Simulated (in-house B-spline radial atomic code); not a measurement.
A radial electron density 4πr²n(r) was computed for an atom or ion in its tabulated ground configuration with a B-spline radial code for spherical atoms; method: Dirac-Hartree-Fock, average of configuration. Columns: r (bohr), 4πr²n(r) (electrons per bohr), bar.

```
0.000254      5.1 #
0.000316    7.006 ##
0.000393    9.532 ##
0.000489    12.87 ###
0.000608    17.23 ####
0.000756    22.87 #####
0.000941    30.12 #######
 0.00117    39.22 #########
 0.00146    50.66 ############
 0.00181    64.02 ###############
 0.00225    79.73 ##################
  0.0028    97.31 ######################
 0.00349    115.8 ##########################
 0.00434    133.2 ##############################
 0.00539    147.4 ##################################
 0.00671    156.2 ####################################
 0.00835    157.6 ####################################
  0.0104    151.9 ###################################
  0.0129    142.9 #################################
  0.0161      137 ###############################
    0.02    142.1 ################################
  0.0249    160.1 #####################################
  0.0309    182.2 ##########################################
  0.0385    192.8 ############################################
  0.0478    181.6 #########################################
  0.0595    161.1 #####################################
   0.074    159.2 ####################################
  0.0921    180.5 #########################################
   0.115    188.2 ###########################################
   0.143    156.2 ####################################
   0.177    123.6 ############################
   0.221    130.3 ##############################
   0.274    140.6 ################################
   0.341    108.4 #########################
   0.425    64.12 ###############
   0.528    48.96 ###########
   0.657    46.23 ###########
   0.817    35.88 ########
    1.02    23.85 #####
    1.26    16.26 ####
    1.57    10.07 ##
    1.96    4.793 #
    2.43    1.646 
    3.03   0.3552 
    3.77    0.046 
    4.69 0.003172 
    5.83 0.0001045
```

(1) Which atom or ion is it?
A. Cm3+
B. Cf3+
C. Es3+
D. Cf4+

Answers

(1) B. The area under the curve, ∫4πr²n dr = ∫r·4πr²n d(ln r) on this logarithmic grid, is 95 electrons, which only this option has. The configuration is [Rn] 5f9.

A run of the calculation behind this took 1.7 s (wall time) on one thread (processor not recorded).
